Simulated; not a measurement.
`OB(S)S` + `CC(C)BCl` → `OB(S)Cl` + `CC(C)BS`  (redistribution)

Program: an electronic-structure code. Geometries: PBE0-D4/def2-TZVP. ΔE: electronic, gas phase. CCSD(T)/CBS is the MP2 limit (def2-TZVPP, def2-QZVPP) plus CCSD(T) − MP2 in def2-TZVPP, frozen cores. This one scheme is used for every species. DFT in def2-TZVPP. B3LYP here is the variant with VWN-RPA as its local correlation; programs differ in this. Each species was taken in one conformer, which may not be the lowest.

`OB(S)S`:

Z-matrix (Å, degrees):
```
B
S 1 1.821
S 1 1.810 2 120.2
O 1 1.357 2 120.4 3 -180.0
H 2 1.341 1 97.0 3 0.0
H 3 1.343 1 95.3 2 -180.0
H 4 0.960 1 114.7 2 -0.0
```

`CC(C)BCl`:

Z-matrix (Å, degrees):
```
C
C 1 1.522
H 1 1.094 2 111.0
H 1 1.092 2 111.9 3 120.8
H 1 1.094 2 110.9 3 -119.5
C 2 1.534 1 111.8 3 56.2
B 2 1.558 1 116.9 3 -175.3
H 2 1.106 1 108.4 3 -60.7
H 6 1.092 2 111.9 1 -177.4
H 6 1.093 2 110.7 1 -56.8
H 6 1.094 2 110.9 1 62.3
Cl 7 1.750 2 122.8 1 4.8
H 7 1.195 2 121.5 1 -176.2
```

`OB(S)Cl`:

Cartesian coordinates in Å:
```
O -0.717 0.086 0.891
B -0.116 0.000 -0.313
S 1.672 -0.152 -0.463
Cl -1.065 0.034 -1.807
H -1.674 0.163 0.832
H 1.899 -0.131 0.861
```

`CC(C)BS`:

Cartesian coordinates in Å:
```
C -0.841 0.159 -1.281
C -0.074 -0.272 -0.029
C 1.425 -0.368 -0.327
B -0.303 0.760 1.128
S -0.942 0.382 2.741
H -0.516 1.147 -1.618
H -0.668 -0.545 -2.101
H -1.919 0.206 -1.105
H -0.428 -1.267 0.267
H 1.828 0.603 -0.628
H 1.994 -0.710 0.541
H 1.610 -1.071 -1.145
H -0.028 1.916 0.977
H -1.138 -0.940 2.582
```

```tsv
level	ΔE (kcal/mol)	difference from CCSD(T)/CBS
PBE-D4	-5.5	-0.7
r2SCAN-D4	-5.2	-0.4
PBE0-D4	-5.1	-0.3
B3LYP-D4	-5.1	-0.3
ωB97X-V	-4.6	0.2
ωB97M-V	-4.9	-0.1
B2PLYP	-5.2	-0.4
PBE	-5.6	-0.8
r2SCAN	-5.2	-0.4
PBE0	-5.2	-0.4
B3LYP	-5.3	-0.5
HF/def2-TZVPP	-4.3	0.5
MP2/def2-TZVPP	-5.1	-0.3
SCS-MP2/def2-TZVPP	-5.0	-0.2
CCSD/def2-TZVPP	-5.0	-0.2
CCSD(T)/def2-TZVPP	-5.1	-0.3
HF/def2-QZVPP	-4.3	0.5
MP2/def2-QZVPP	-4.9	-0.1
SCS-MP2/def2-QZVPP	-4.8	0.0
HF/CBS(def2)	-4.3	0.5
MP2/CBS(def2)	-4.8	0.0
CCSD/CBS(def2)	-4.7	0.1
CCSD(T)/CBS	-4.8	0
```

Largest T1 diagnostic among the species: 0.013.

In def2-TZVPP, CCSD(T) changes the Hartree–Fock value by −0.8 kcal/mol (the triples alone add −0.2 kcal/mol) and MP2 changes it by −0.8 kcal/mol.

CCSD(T)/CBS has its own doubt, a few kJ/mol and more with outer-core shells, so smaller differences from it don't rank the levels.

Wall times of runs on species here (6 to 14 atoms): PBE-D4/def2-TZVPP single point (4 runs), 2 to 3.5 s each on 2 to 4 threads; B3LYP-D4/def2-TZVPP single point (4 runs), 3.1 to 6.5 s each on 2 to 4 threads; CCSD(T)/def2-QZVPP single point, 6 s on one NVIDIA H100 GPU, with 2 threads; wB97M-V/def2-TZVPP single point (4 runs), 7.5 to 15 s each on 2 to 4 threads; MP2/def2-QZVPP single point (3 runs), 13 to 34 s each on 2 to 4 threads; PBE0-D4/def2-TZVP vibrational analysis (3 runs), 72 s to 3.7 min each on 2 to 4 threads. They ran on AMD EPYC 7R13 or Arm Neoverse V1 (where recorded). Some hosts and some GPUs were shared, so the times are rough. The program was a development build.
